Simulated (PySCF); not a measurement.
C$_{3}$H$_{3}$N$_{2}$, charge -1, singlet, geometry from GFN2-xTB (a state made from the parent by changing its charge) (in this run its highest filled SCF level lies above zero, so its values depend strongly on the basis, on diffuse functions most of all). Base run: DF-PBE0/STO-3G (PySCF).

Here is a job for PySCF.
```python
from pyscf import gto, scf, dft

mol = gto.M(
    atom='''
C    -0.98064296   -0.44169372    0.33910862
C    -0.78671266    0.71385808   -0.37846853
N     0.54588291    0.89431659   -0.58365786
C     1.07915436   -0.16618464    0.02403332
N     0.22576324   -1.01314642    0.60084281
H    -1.90558721   -0.89219903    0.67960034
H    -1.51764997    1.41936128   -0.75583757
H     2.15092169   -0.33123172    0.04790212
''',
    basis='sto-3g',
    charge=-1,
    verbose=3,
)

mf = dft.RKS(mol)
mf.xc = 'pbe0'
mf = mf.density_fit(auxbasis='def2-universal-jkfit')
mf.kernel()
```

Each row names what was changed in the base input (with any setting that the change needs).

```json
[
 {"change": "base", "basis functions": "28", "E (Eh)": "-222.42795", "HOMO (eV)": "2.92", "HOMO-LUMO gap (eV)": "9.57", "core-seconds (rough)": "3"},
 {"change": "basis = 6-31G", "basis functions": "51", "E (Eh)": "-225.28745", "HOMO (eV)": "-0.27", "HOMO-LUMO gap (eV)": "8.41", "core-seconds (rough)": "5"},
 {"change": "basis = 6-31G*", "basis functions": "76", "E (Eh)": "-225.36751", "HOMO (eV)": "0.05", "HOMO-LUMO gap (eV)": "8.26", "core-seconds (rough)": "5"},
 {"change": "basis = cc-pVDZ", "basis functions": "85", "E (Eh)": "-225.39197", "HOMO (eV)": "-0.10", "HOMO-LUMO gap (eV)": "7.75", "core-seconds (rough)": "6"},
 {"change": "basis = 6-31G**", "basis functions": "85", "E (Eh)": "-225.37248", "HOMO (eV)": "0.04", "HOMO-LUMO gap (eV)": "8.23", "core-seconds (rough)": "6"},
 {"change": "basis = def2-SVP", "basis functions": "85", "E (Eh)": "-225.21241", "HOMO (eV)": "-0.24", "HOMO-LUMO gap (eV)": "7.92", "core-seconds (rough)": "6"},
 {"change": "basis = 6-31+G*", "basis functions": "96", "E (Eh)": "-225.39593", "HOMO (eV)": "-0.73", "HOMO-LUMO gap (eV)": "5.14", "core-seconds (rough)": "6"},
 {"change": "basis = 6-311G**", "basis functions": "108", "E (Eh)": "-225.43114", "HOMO (eV)": "-0.29", "HOMO-LUMO gap (eV)": "7.06", "core-seconds (rough)": "8"},
 {"change": "basis = def2-SVPD", "basis functions": "124", "E (Eh)": "-225.23502", "HOMO (eV)": "-0.65", "HOMO-LUMO gap (eV)": "6.00", "core-seconds (rough)": "8"},
 {"change": "basis = 6-311++G**", "basis functions": "131", "E (Eh)": "-225.44779", "HOMO (eV)": "-0.77", "HOMO-LUMO gap (eV)": "4.20", "core-seconds (rough)": "9"},
 {"change": "basis = aug-cc-pVDZ", "basis functions": "142", "E (Eh)": "-225.42133", "HOMO (eV)": "-0.74", "HOMO-LUMO gap (eV)": "4.01", "core-seconds (rough)": "8"},
 {"change": "basis = cc-pVTZ", "basis functions": "192", "E (Eh)": "-225.45784", "HOMO (eV)": "-0.44", "HOMO-LUMO gap (eV)": "6.94", "core-seconds (rough)": "20"},
 {"change": "basis = def2-TZVPD", "basis functions": "212", "E (Eh)": "-225.47213", "HOMO (eV)": "-0.70", "HOMO-LUMO gap (eV)": "5.13", "core-seconds (rough)": "10"}
]
```

Totals compare only among sets that treat the same electrons; sets with core potentials leave the core out.
